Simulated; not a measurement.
Consider the cleavage of the Si–In bond: `[CH3][SnH2][SiH2][InH][Cl]` + HCl → `[CH3][SnH2][SiH2]Cl` + `[Cl][InH2]`.

Program: an electronic-structure code. Geometries: PBE0-D4/def2-TZVP. ΔE: electronic, gas phase. CBS: MP2 limit from def2 TZ/QZ plus the TZ coupled-cluster correction, frozen cores. This one scheme is used for every species. Functionals use def2-TZVPP. B3LYP here is the variant with VWN-RPA as its local correlation; programs differ in this. Elements past krypton have def2 core potentials. For In, Sn outer-core shells are correlated without core-valence functions, which leaves a few kJ/mol of doubt a bond. One conformer a species, not always the lowest.

Q: Is it downhill or uphill in electronic energy at CCSD(T)/CBS, and by how much? (Best estimate.)

A: the program gave: Downhill: ΔE = -7.7 kcal/mol.

Q: What do these levels give: PBE-D4, r2SCAN, B3LYP, HF/def2-TZVPP, MP2/def2-TZVPP, SCS-MP2/def2-TZVPP, CCSD/def2-TZVPP, CCSD(T)/def2-TZVPP, MP2/def2-QZVPP, SCS-MP2/def2-QZVPP, HF/CBS(def2), MP2/CBS(def2)? (An estimate is asked.)

A: The calculation gave: PBE-D4 -6.4, r2SCAN -9.4, B3LYP -10.5, HF/def2-TZVPP -15.1, MP2/def2-TZVPP -7.9, SCS-MP2/def2-TZVPP -9.3, CCSD/def2-TZVPP -8.6, CCSD(T)/def2-TZVPP -7.7, MP2/def2-QZVPP -7.9, SCS-MP2/def2-QZVPP -9.5, HF/CBS(def2) -15.4, MP2/CBS(def2) -7.8 kcal/mol.

Largest T1 diagnostic among the species: 0.014.

From PBE to PBE0 (25 % exact exchange), in def2-TZVPP and without D4, ΔE moves by −1.1 kcal/mol. The D4 term adds +1.8 kcal/mol with B3LYP and +1.1 kcal/mol with PBE0; it sums over pairs of atoms, weighted by their polarisabilities, and B3LYP, whose exchange is more repulsive, gets the larger term. In def2-TZVPP, CCSD(T) changes the Hartree–Fock value by +7.4 kcal/mol (the triples alone add +0.9 kcal/mol) and MP2 changes it by +7.2 kcal/mol.

Wall-clock times of runs on species here (2 to 13 atoms): PBE0-D4/def2-TZVPP single point (4 runs), 0.2 to 3.8 s each on 2 to 4 threads, plus one NVIDIA H100 GPU for one of the runs; PBE0-D4/def2-TZVP relaxation (4 runs), 0.65 s to 3.6 min each on 2 to 4 threads, plus one NVIDIA H100 GPU for one of the runs. They ran on AMD EPYC 7R13 or Arm Neoverse V1 (where recorded). Some hosts and some GPUs were shared, so the times are rough. The program was a development build.
